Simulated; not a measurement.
Computed with an electronic-structure code on PBE0-D4/def2-TZVP structures; ΔE is electronic, products minus reactants. CCSD(T)/CBS adds triple-zeta CCSD(T) − MP2 to the extrapolated MP2 energy (def2 sets, frozen cores). Functionals use def2-TZVPP. For Se outer-core shells are correlated without core-valence functions, which leaves a few kJ/mol of doubt a bond. Scalar relativity is left out up to krypton. Each species was taken in one conformer, which may not be the lowest.

Consider the redistribution: `CCBCN` + `O=C([SeH])O[SiH3]` → `CCBO[SiH3]` + `NCC(=O)[SeH]`.

`CCBCN`:

```xyz
15

C    -1.813    0.909   -0.046
C    -0.781    0.709    1.055
B     0.547   -0.036    0.715
C     0.867   -0.603   -0.697
N     2.230   -1.052   -0.911
H    -2.153   -0.047   -0.453
H    -1.403    1.486   -0.879
H    -2.697    1.442    0.314
H    -1.229    0.197    1.920
H    -0.480    1.679    1.482
H     1.334   -0.215    1.610
H     0.095   -1.395   -0.827
H     0.597    0.141   -1.459
H     2.574   -1.560   -0.108
H     2.311   -1.657   -1.718
```

`O=C([SeH])O[SiH3]`:

```xyz
9

O     0.248    1.801    0.028
C     0.538    0.801    0.619
Se    1.644    0.836    2.184
O     0.139   -0.419    0.272
Si   -0.849   -0.543   -1.108
H     1.606   -0.616    2.390
H    -1.094   -1.999   -1.193
H    -2.112    0.196   -0.895
H    -0.120   -0.057   -2.298
```

`CCBO[SiH3]`:

Cartesian coordinates in Å:
```
C -0.770 2.066 -1.120
C -0.967 0.595 -0.772
B 0.244 -0.096 -0.066
O 0.042 -1.179 0.727
Si 1.085 -2.154 1.558
H -1.612 2.468 -1.688
H 0.134 2.214 -1.716
H -0.664 2.676 -0.219
H -1.124 0.019 -1.699
H -1.883 0.439 -0.190
H 1.378 0.290 -0.232
H 2.485 -1.691 1.377
H 0.937 -3.538 1.046
H 0.715 -2.110 2.994
```

`NCC(=O)[SeH]`:

```xyz
10

N    -0.743    1.263   -0.842
C    -0.159   -0.003   -0.510
C     0.340   -0.135    0.924
O     0.268    0.729    1.742
Se    1.141   -1.849    1.399
H    -0.078    2.011   -0.693
H    -1.532    1.459   -0.239
H    -0.880   -0.810   -0.680
H     0.688   -0.214   -1.171
H     0.954   -2.451    0.071
```

```json
{"level": "r2SCAN-D4", "ΔE (kcal/mol)": "-30.9"}
{"level": "MP2/def2-TZVPP", "ΔE (kcal/mol)": "-32.3"}
{"level": "HF/def2-QZVPP", "ΔE (kcal/mol)": "-33.3"}
{"level": "MP2/CBS(def2)", "ΔE (kcal/mol)": "-32.6"}
```

**Question.** What does CCSD(T)/CBS give? (Estimate.)

**Answer.** The calculation gave: -32.3 kcal/mol. The listed levels differ from it by 1.4, 0.0, -1.0, -0.3 kcal/mol.

Largest T1 diagnostic among the species: 0.014.

In def2-TZVPP, CCSD(T) changes the Hartree–Fock value by +1.1 kcal/mol (the triples alone add +0.1 kcal/mol) and MP2 changes it by +0.9 kcal/mol.

CCSD(T)/CBS has its own doubt, a few kJ/mol and more with outer-core shells, so smaller differences from it don't rank the levels.

Wall times of runs on species here (9 to 15 atoms): PBE0-D4/def2-TZVPP single point (4 runs), 3.5 to 5.5 s each; r2SCAN-D4/def2-TZVPP single point (4 runs), 5.5 to 9 s each; MP2/def2-QZVPP single point (4 runs), 27 to 45 s each; PBE0-D4/def2-TZVP relaxation (4 runs), 41 to 74 s each; PBE0-D4/def2-TZVP vibrational analysis, 4 min; CCSD(T)/def2-TZVPP single point (4 runs), 4.2 to 16 min each. They ran on 4 threads of Arm Neoverse N1 or Arm Neoverse V1 (where recorded). Some hosts were shared, so the times are rough. The program was a development build.
